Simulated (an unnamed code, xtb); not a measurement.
# Ranking isomers of C2H8O3Si3

3 gas-phase structures of C2H8O3Si3, from a drawn sample of its isomers (lower ones may exist). Each was relaxed with GFN2-xTB; where two conformers were screened, the lower at r2SCAN-D4/def2-SVP//GFN2-xTB is listed:

A. `C#C[SiH2]O[Si@H](O)O[SiH3]`, a singlet
B. `C=C[SiH]1O[SiH2]O[SiH2]O1`, a singlet
C. `C#C[Si@@H](O[SiH3])O[SiH2]O`, a singlet

Problem. Make a reasoned guess at their ranking by r2SCAN-D4/def2-SVP//GFN2-xTB single-point energy.

Solution. Calculated order at r2SCAN-D4/def2-SVP//GFN2-xTB: B (0.000), A (2.584), C (2.741) eV.

Energies above the lowest of each column, in eV; the last columns are at r2SCAN-D4/def2-SVP geometries:

| structure | GFN2-xTB | HF/STO-3G | r2SCAN-D4/def2-SVP//GFN2-xTB | r2SCAN-D4/def2-SVP | CCSD(T)/def2-SVP + ΔMP2/def2-TZVPP |
| --- | --- | --- | --- | --- | --- |
| B | 0.000 | 0.000 | 0.000 | 0.000 | 0.000 |
| A | 2.611 | 2.655 | 2.584 | 2.670 | 2.504 |
| C | 2.613 | 2.823 | 2.741 | 2.726 | 2.568 |

Every level run on B puts it lowest or level with the lowest. Flexible structures stand in one conformer each, not always the lowest. ΔMP2 is the change of the MP2 energy from the smaller to the larger basis.

Programs: unnamed code, xtb 6.7.1.

Wall times with 16 atoms in the input: unnamed code (15 runs), 0.74 s to 3.2 min each. They ran on 2 threads of Intel Xeon at 2.7 GHz. The times give a sense of scale. The hosts were shared with other jobs. The unnamed code was a development build.
